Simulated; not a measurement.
Four-centre ligand exchange

Start structure (Si₄NH₁₂ClO₃, closed shell), relaxed at PBE0-D4/def2-TZVP:

```csv
atom,x (Å),y (Å),z (Å)
Si1,0.5709,0.4440,0.2365
O2,0.3224,1.2243,-1.1939
Si3,-1.0239,1.2389,-2.1480
O4,-0.9591,-0.2415,0.3674
Si5,-2.2711,-0.2568,1.3433
O6,1.4271,-0.9643,0.2561
Si7,0.8677,-2.5149,0.3384
Cl8,0.4549,1.5670,2.0184
H9,2.8689,0.9328,-0.7764
N10,2.4391,1.2794,0.0746
H11,-2.2007,1.7853,-1.4272
H12,-0.7030,2.1320,-3.2912
H13,-1.3340,-0.1168,-2.6652
H14,-1.9309,-0.7568,2.7010
H15,-2.8715,1.0975,1.4645
H16,-3.2648,-1.1731,0.7265
H17,2.0740,-3.3820,0.3566
H18,0.0445,-2.8559,-0.8480
H19,0.0875,-2.7507,1.5788
H20,3.0209,1.0216,0.8637
H21,2.3810,2.2901,0.0240
```

The step: Si₄H₉ClO₃ ([SiH3][O][Si]([Cl])([O][SiH3])[O][SiH3]) + NH₃ → Si₃NH₈ClO₂ ([NH2][Si]([Cl])([O][SiH3])[O][SiH3]) + SiH₄O ([OH][SiH3]); bonds formed: O2–H9; dative contacts that become bonds: Si1–N10; bonds broken: Si1–O2, H9–N10. Basis: def2-TZVPP and def2-QZVPP; cores frozen in the correlated methods. Extrapolation: Hartree–Fock as exp(−7.88 √X), correlation as X^−2.97. Energies below are by CCSD(T) at an estimated basis limit (MP2 extrapolated from triple and quadruple zeta, plus CCSD(T) − MP2 in triple zeta).

Task: What are the electronic barrier and the energy of the step, from the start structure to the end structure? (To be estimated.)

Result: Computed: Barrier 1.426 eV; step energy 0.469 eV (uphill); reverse barrier, their difference, 0.956 eV. Barrier and step energy count from the start structure, the reverse barrier from the end structure.

The saddle point: One imaginary mode of 1070i cm⁻¹.
```tsv
pair	start (Å)	saddle (Å)	end (Å)
Si1–N10	2.05	1.82	1.72
O2–H9	2.60	1.22	0.98
Si1–O2	1.65	2.08	3.36
H9–N10	1.01	1.26	1.90
```

Zero-point energy (harmonic, PBE0-D4): ZPE is 3.647 eV at the start and 3.484 eV at the saddle, so the barrier goes from 1.426 to 1.263 eV.

No T1 diagnostic of these runs exceeds 0.012.

Labels in which every atom is bracketed show which atoms are joined, not bond orders.

For scale, one of the runs: CCSD(T)/def2-TZVPP, 502 basis functions, launched by `dft run in.yaml --threads 4 --pin off --events-out ev --progress --plain --max-ram 46080MiB --backend cuda --devices 0, --max-vram 37GiB`. The run took 110 s on 4 CPU threads of an AMD EPYC 7R13 and a share of one NVIDIA H100 (shared host), with 2.5 GiB of host memory at its peak.
